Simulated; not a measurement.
Values are calculated unless marked as measured or tabulated.
Isoelectronic series with 65 electrons, each ion in its NIST ground configuration. Level of theory: Dirac Kohn-Sham, LDA (Slater exchange, Perdew-Wang correlation), spin-unpolarised, spherical densities, finite nucleus; open shells fill j = l - 1/2 first; Fermi nuclear charge, rms radius of each element as measured or else 0.836 A^(1/3) + 0.57 fm (a radial shooting solver on a logarithmic mesh with Libxc functionals). Total energies (hartree) and mean radii <r> (bohr):

| ion | configuration | E (hartree) | 4f7/2 | 4f5/2 |
|---|---|---|---|---|
| Tb | [Xe] 4f9 6s2 | -11710.2675 | 0.9242 | 0.9011 |
| Er3+ | [Xe] 4f11 | -13088.4915 | 0.7730 | 0.7603 |
| Lu6+ | [Kr] 4d10 4f13 5s2 5p4 | -14560.6190 | 0.6716 | 0.6623 |
| W9+ | [Kr] 4d10 4f14 5s2 5p3 | -16130.9176 | 0.5896 | 0.5821 |
| Ir12+ | [Kr] 4d10 4f14 5s2 5p3 | -17800.6467 | 0.5213 | 0.5149 |
| Hg15+ | [Kr] 4d10 4f14 5s2 5p3 | -19572.1391 | 0.4704 | 0.4647 |
| Bi18+ | [Kr] 4d10 4f14 5s2 5p3 | -21448.7748 | 0.4303 | 0.4250 |
| Rn21+ | [Kr] 4d10 4f14 5s2 5p3 | -23434.1256 | 0.3975 | 0.3924 |
| Ac24+ | [Kr] 4d10 4f14 5s2 5p3 | -25533.3566 | 0.3700 | 0.3651 |
| U27+ | [Kr] 4d10 4f14 5s2 5p3 | -27750.2925 | 0.3465 | 0.3416 |
| Am30+ | [Kr] 4d10 4f14 5s2 5p3 | -30091.9665 | 0.3261 | 0.3213 |
| Cf33+ | [Kr] 4d10 4f14 5s2 5p3 | -32565.4563 | 0.3081 | 0.3033 |
| Md36+ | [Kr] 4d10 4f14 5s2 5p3 | -35177.0482 | 0.2922 | 0.2874 |

Time and hardware: 13 timed runs behind this needed 0.13 to 0.17 s of wall time each (median 0.15 s), on one thread (processor not recorded).
